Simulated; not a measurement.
`CO[SiH](F)[SiH3]` + H₂ → `F[SiH2][SiH3]` + CH₃OH  (hydrogenolysis of the Si–O bond)

Computed with an electronic-structure code on PBE0-D4/def2-TZVP structures; ΔE is electronic, products minus reactants. CBS: MP2 limit from def2 TZ/QZ plus the TZ coupled-cluster correction, frozen cores. This one scheme is used for every species. DFT in def2-TZVPP. HSE06 is defined as in plane-wave codes. Each species was taken in one conformer, which may not be the lowest.

`CO[SiH](F)[SiH3]`:

Cartesian coordinates in Å:
```
C -1.546 -1.552 -0.661
O -0.470 -0.636 -0.638
Si 0.117 0.084 0.700
F 0.871 -0.985 1.628
Si 1.642 1.705 -0.017
H -2.331 -1.267 0.049
H -1.970 -1.557 -1.666
H -1.199 -2.559 -0.418
H -1.013 0.587 1.531
H 0.927 2.737 -0.814
H 2.272 2.361 1.160
H 2.700 1.082 -0.854
```

H₂:

Z-matrix (Å, degrees):
```
H
H 1 0.746
```

`F[SiH2][SiH3]`:

```xyz
8

F     1.269    0.618    1.775
Si    0.395   -0.472    0.981
Si   -0.417    0.458   -1.010
H     1.270   -1.643    0.712
H    -0.717   -0.895    1.872
H    -1.289    1.628   -0.726
H    -1.216   -0.580   -1.716
H     0.705    0.885   -1.887
```

CH₃OH:

Cartesian coordinates in Å:
```
C 0.085 -0.278 -0.206
O -0.039 1.078 0.158
H 0.533 -0.302 -1.200
H -0.885 -0.787 -0.257
H 0.739 -0.836 0.475
H -0.433 1.124 1.031
```

```json
{"level": "PBE-D4", "ΔE (kJ/mol)": "87.5", "difference from CCSD(T)/CBS": "-6.5"}
{"level": "r2SCAN-D4", "ΔE (kJ/mol)": "96.5", "difference from CCSD(T)/CBS": "2.5"}
{"level": "B97M-V", "ΔE (kJ/mol)": "92.6", "difference from CCSD(T)/CBS": "-1.4"}
{"level": "r2SCANh-D4", "ΔE (kJ/mol)": "95.4", "difference from CCSD(T)/CBS": "1.4"}
{"level": "HSE06-D4", "ΔE (kJ/mol)": "86.0", "difference from CCSD(T)/CBS": "-8.0"}
{"level": "ωB97M-V", "ΔE (kJ/mol)": "94.2", "difference from CCSD(T)/CBS": "0.2"}
{"level": "PBE-QIDH", "ΔE (kJ/mol)": "89.4", "difference from CCSD(T)/CBS": "-4.6"}
{"level": "PBE0", "ΔE (kJ/mol)": "80.5", "difference from CCSD(T)/CBS": "-13.5"}
{"level": "r2SCAN0", "ΔE (kJ/mol)": "91.6", "difference from CCSD(T)/CBS": "-2.4"}
{"level": "HSE06", "ΔE (kJ/mol)": "80.5", "difference from CCSD(T)/CBS": "-13.5"}
{"level": "LC-ωPBE", "ΔE (kJ/mol)": "84.6", "difference from CCSD(T)/CBS": "-9.4"}
{"level": "RPA@PBE/def2-TZVPP", "ΔE (kJ/mol)": "89.0", "difference from CCSD(T)/CBS": "-5.0"}
{"level": "CCSD/def2-SVP", "ΔE (kJ/mol)": "76.2", "difference from CCSD(T)/CBS": "-17.8"}
{"level": "HF/def2-TZVPP", "ΔE (kJ/mol)": "81.6", "difference from CCSD(T)/CBS": "-12.4"}
{"level": "CCSD(T)/def2-TZVPP", "ΔE (kJ/mol)": "92.6", "difference from CCSD(T)/CBS": "-1.4"}
{"level": "SCS-MP2/def2-QZVPP", "ΔE (kJ/mol)": "96.0", "difference from CCSD(T)/CBS": "2.0"}
{"level": "CCSD(T)/CBS", "ΔE (kJ/mol)": "94.0", "difference from CCSD(T)/CBS": "0"}
```

Largest T1 diagnostic among the species: 0.012.

At CCSD(T), def2-SVP lies −15.0 kJ/mol from the extrapolated value and def2-TZVPP −1.4 kJ/mol. In def2-TZVPP, CCSD(T) changes the Hartree–Fock value by +11.0 kJ/mol (the triples alone add +3.4 kJ/mol) and MP2 changes it by +17.9 kJ/mol. The D4 term adds +10.4 kJ/mol with B3LYP and +5.8 kJ/mol with PBE0; it sums over pairs of atoms, weighted by their polarisabilities, and B3LYP, whose exchange is more repulsive, gets the larger term.

B3LYP here is the variant with VWN-RPA as its local correlation; programs differ in this.

CCSD(T)/CBS has its own doubt, a few kJ/mol and more with outer-core shells, so smaller differences from it don't rank the levels.

Wall times of runs on species here (2 to 12 atoms): CCSD(T)/def2-SVP single point (4 runs), 0.1 to 6.5 s each on 2 to 4 threads; HSE06-D4/def2-TZVPP single point, 1.6 s on 2 threads; r2SCAN-D4/def2-TZVPP single point (4 runs), 0.2 to 6 s each on 2 to 4 threads; wB97M-V/def2-TZVPP single point (4 runs), 0.15 to 14 s each on 2 to 4 threads; CCSD(T)/def2-TZVPP single point (4 runs), 0.1 s to 3.9 min each on 2 to 4 threads; CCSD(T)/def2-QZVPP single point (2 runs), 0.15 to 87 s each on 2 threads. The processor was Arm Neoverse V1 (where recorded). Some hosts were shared, and the program was a development build.
